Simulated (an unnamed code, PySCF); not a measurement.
Stretching the O5–H6 bond in BFH4O (SMILES BF.O) (multiplicity 1 held, fragments rigid). Energies count from the point at 0.968 Å.
Geometry at that point (charge 0, multiplicity 1):
```csv
atom,x (Å),y (Å),z (Å)
B,-0.6971,0.2421,0.1535
H,-0.9335,0.3911,1.3210
H,-1.5498,-0.1785,-0.5795
F,0.1568,1.1684,-0.4011
O,0.3463,-1.1962,0.2463
H,1.1241,-0.9713,0.7764
H,0.6629,-1.3976,-0.6458
```

Unrestricted levels (U-) break spin symmetry where that is lower. Active spaces are followed from a long bond inwards. Levels need not reach the same state.

Frozen-core correlation. Rows in 3-21G, 6-31G* carry no dispersion term and start afresh at each structure (6-31G* with six Cartesian d functions). MP2/6-31G* freezes PySCF's default core.

Codes used: unnamed code (Gaussian basis) for Hartree–Fock, density functionals and correlated methods; PySCF for 3-21G rows, 6-31G* rows.

Other levels give for the energy at R = 3.097 Å: U-PBE/cc-pVTZ 109.95; U-B3LYP/cc-pVTZ 117.91; U-wB97X-V/cc-pVTZ 122.86; FIC-MRCISD+Q on CASSCF(4,3)/cc-pVTZ 124.91 kcal/mol.

Task: What do these common cheap choices give for the same quantity: R-HF/3-21G, R-HF/6-31G*, U-HF/6-31G*, R-B3LYP/6-31G*, R-MP2/6-31G*?

Result: R-HF/3-21G 219.30; R-HF/6-31G* 215.81; U-HF/6-31G* 88.10; R-B3LYP/6-31G* 150.92; R-MP2/6-31G* 138.44 kcal/mol. They span 88.10 to 219.30 kcal/mol.

Doubts at one or more of the structures used: a restricted determinant that unrestricted orbitals would lower (R-HF/3-21G, R-HF/6-31G*, R-B3LYP/6-31G*, R-MP2/6-31G*); a spin-contaminated determinant (U-HF/6-31G*, U-PBE/cc-pVTZ, U-B3LYP/cc-pVTZ, U-wB97X-V/cc-pVTZ); active orbitals that take no part (FIC-MRCISD+Q on CASSCF(4,3)/cc-pVTZ).

The unnamed code is a program for electronic structure.
